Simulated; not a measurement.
The numbers below are computed, except where a source is named.
Ionisation ladder of francium, from Fr44+ to Fr65+. Each ion is in the ground configuration listed by NIST, and IE = E(next ion) - E(this ion). Level of theory: non-relativistic Kohn-Sham, PBE, spin-polarised, spherical densities, point nucleus; open shells are filled with parallel spins first (spin-orbit coupling, left out, can overturn this in heavy ions); relativity is left out, which matters for an element this heavy (a radial shooting solver on a logarithmic mesh with Libxc functionals).

[
 {"species": "Fr44+", "configuration": "[Kr] 4d7", "E (hartree)": "-21221.7225", "IE, Delta-SCF (eV)": "2323.9", "-e(HOMO) (eV)": "2291.6", "HOMO": "4d down", "IE, NIST (eV)": "2317", "kind": "theory", "error (eV)": "+6.9"},
 {"species": "Fr45+", "configuration": "[Kr] 4d6", "E (hartree)": "-21136.3204", "IE, Delta-SCF (eV)": "2388.6", "-e(HOMO) (eV)": "2356.2", "HOMO": "4d down", "IE, NIST (eV)": "2384", "kind": "theory", "error (eV)": "+4.6"},
 {"species": "Fr46+", "configuration": "[Kr] 4d5", "E (hartree)": "-21048.5410", "IE, Delta-SCF (eV)": "2470.7", "-e(HOMO) (eV)": "2437.3", "HOMO": "4d up", "IE, NIST (eV)": "2450", "kind": "theory", "error (eV)": "+20.7"},
 {"species": "Fr47+", "configuration": "[Kr] 4d4", "E (hartree)": "-20957.7463", "IE, Delta-SCF (eV)": "2537.5", "-e(HOMO) (eV)": "2504.0", "HOMO": "4d up", "IE, NIST (eV)": "2564", "kind": "theory", "error (eV)": "-26.5"},
 {"species": "Fr48+", "configuration": "[Kr] 4d3", "E (hartree)": "-20864.4943", "IE, Delta-SCF (eV)": "2604.7", "-e(HOMO) (eV)": "2571.1", "HOMO": "4d up", "IE, NIST (eV)": "2631", "kind": "theory", "error (eV)": "-26.3"},
 {"species": "Fr49+", "configuration": "[Kr] 4d2", "E (hartree)": "-20768.7723", "IE, Delta-SCF (eV)": "2672.2", "-e(HOMO) (eV)": "2638.4", "HOMO": "4d up", "IE, NIST (eV)": "2706", "kind": "theory", "error (eV)": "-33.8"},
 {"species": "Fr50+", "configuration": "[Kr] 4d1", "E (hartree)": "-20670.5695", "IE, Delta-SCF (eV)": "2740.0", "-e(HOMO) (eV)": "2706.1", "HOMO": "4d up", "IE, NIST (eV)": "2774", "kind": "theory", "error (eV)": "-34.0"},
 {"species": "Fr51+", "configuration": "[Kr]", "E (hartree)": "-20569.8781", "IE, Delta-SCF (eV)": "2999.6", "-e(HOMO) (eV)": "2967.3", "HOMO": "4p", "IE, NIST (eV)": "3049", "kind": "theory", "error (eV)": "-49.4"},
 {"species": "Fr52+", "configuration": "[Ar] 3d10 4s2 4p5", "E (hartree)": "-20459.6452", "IE, Delta-SCF (eV)": "3063.9", "-e(HOMO) (eV)": "3031.8", "HOMO": "4p down", "IE, NIST (eV)": "3115", "kind": "theory", "error (eV)": "-51.1"},
 {"species": "Fr53+", "configuration": "[Ar] 3d10 4s2 4p4", "E (hartree)": "-20347.0497", "IE, Delta-SCF (eV)": "3127.4", "-e(HOMO) (eV)": "3095.8", "HOMO": "4p down", "IE, NIST (eV)": "3190", "kind": "theory", "error (eV)": "-62.6"},
 {"species": "Fr54+", "configuration": "[Ar] 3d10 4s2 4p3", "E (hartree)": "-20232.1191", "IE, Delta-SCF (eV)": "3209.8", "-e(HOMO) (eV)": "3176.9", "HOMO": "4p up", "IE, NIST (eV)": "3257", "kind": "theory", "error (eV)": "-47.2"},
 {"species": "Fr55+", "configuration": "[Ar] 3d10 4s2 4p2", "E (hartree)": "-20114.1602", "IE, Delta-SCF (eV)": "3275.4", "-e(HOMO) (eV)": "3242.7", "HOMO": "4p up", "IE, NIST (eV)": "3556", "kind": "theory", "error (eV)": "-280.6"},
 {"species": "Fr56+", "configuration": "[Ar] 3d10 4s2 4p1", "E (hartree)": "-19993.7924", "IE, Delta-SCF (eV)": "3340.1", "-e(HOMO) (eV)": "3307.9", "HOMO": "4p up", "IE, NIST (eV)": "3635", "kind": "theory", "error (eV)": "-294.9"},
 {"species": "Fr57+", "configuration": "[Ar] 3d10 4s2", "E (hartree)": "-19871.0455", "IE, Delta-SCF (eV)": "3510.0", "-e(HOMO) (eV)": "3478.5", "HOMO": "4s", "IE, NIST (eV)": "3828", "kind": "theory", "error (eV)": "-318.0"},
 {"species": "Fr58+", "configuration": "[Ar] 3d10 4s1", "E (hartree)": "-19742.0562", "IE, Delta-SCF (eV)": "3580.8", "-e(HOMO) (eV)": "3549.1", "HOMO": "4s up", "IE, NIST (eV)": "3907", "kind": "semi-emp.", "error (eV)": "-326.2"},
 {"species": "Fr59+", "configuration": "[Ar] 3d10", "E (hartree)": "-19610.4637", "IE, Delta-SCF (eV)": "6390.5", "-e(HOMO) (eV)": "6313.6", "HOMO": "3d", "IE, NIST (eV)": "6365", "kind": "theory", "error (eV)": "+25.5"},
 {"species": "Fr60+", "configuration": "[Ar] 3d9", "E (hartree)": "-19375.6165", "IE, Delta-SCF (eV)": "6544.9", "-e(HOMO) (eV)": "6467.5", "HOMO": "3d down", "IE, NIST (eV)": "6516", "kind": "theory", "error (eV)": "+28.9"},
 {"species": "Fr61+", "configuration": "[Ar] 3d8", "E (hartree)": "-19135.0971", "IE, Delta-SCF (eV)": "6700.0", "-e(HOMO) (eV)": "6622.3", "HOMO": "3d down", "IE, NIST (eV)": "6678", "kind": "theory", "error (eV)": "+22.0"},
 {"species": "Fr62+", "configuration": "[Ar] 3d7", "E (hartree)": "-18888.8764", "IE, Delta-SCF (eV)": "6855.8", "-e(HOMO) (eV)": "6777.8", "HOMO": "3d down", "IE, NIST (eV)": "6849", "kind": "theory", "error (eV)": "+6.8"},
 {"species": "Fr63+", "configuration": "[Ar] 3d6", "E (hartree)": "-18636.9319", "IE, Delta-SCF (eV)": "7011.9", "-e(HOMO) (eV)": "6933.8", "HOMO": "3d down", "IE, NIST (eV)": "7013", "kind": "theory", "error (eV)": "-1.1"},
 {"species": "Fr64+", "configuration": "[Ar] 3d5", "E (hartree)": "-18379.2511", "IE, Delta-SCF (eV)": "7214.2", "-e(HOMO) (eV)": "7133.5", "HOMO": "3d up", "IE, NIST (eV)": "7172", "kind": "theory", "error (eV)": "+42.2"},
 {"species": "Fr65+", "configuration": "[Ar] 3d4", "E (hartree)": "-18114.1331", "IE, Delta-SCF (eV)": "7376.2", "-e(HOMO) (eV)": "7295.1", "HOMO": "3d up", "IE, NIST (eV)": "7500", "kind": "theory", "error (eV)": "-123.8"}
]

Reference values: NIST Atomic Spectra Database (exp. = measured, semi-emp. = semi-empirical, theory = theoretical value adopted there). The ionisation energy per charge of the ion left behind rises most, in proportion, at Fr59+ ([Ar] 3d10), from 60.692 to 106.51 eV. Relativity is left out here, which matters for elements this heavy. Open shells are spherical and high-spin; term and fine-structure splittings are not resolved.

Run times: 23 timed runs behind this needed 0.1 to 0.16 s of wall time each (median 0.13 s), on one thread (processor not recorded).
